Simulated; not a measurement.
Harmonic frequencies (cm⁻¹) at PBE0-D4/def2-TZVP from the program: 70, 242, 258, 455, 494, 1774.

Problem. Which molecule is it?
A. `F[B]S`•
B. `[Br][SnH][Br]`•
C. `[O]B(F)F`•
D. `F[CH]F`•

Solution. B.

Wall-clock times of runs on species here: PBE0-D4/def2-TZVP vibrational analysis (4 runs), 23 to 52 s each. They ran on 2 to 4 threads of AMD EPYC 7R13 or Arm Neoverse V1 (where recorded). Some shared hosts; development build.
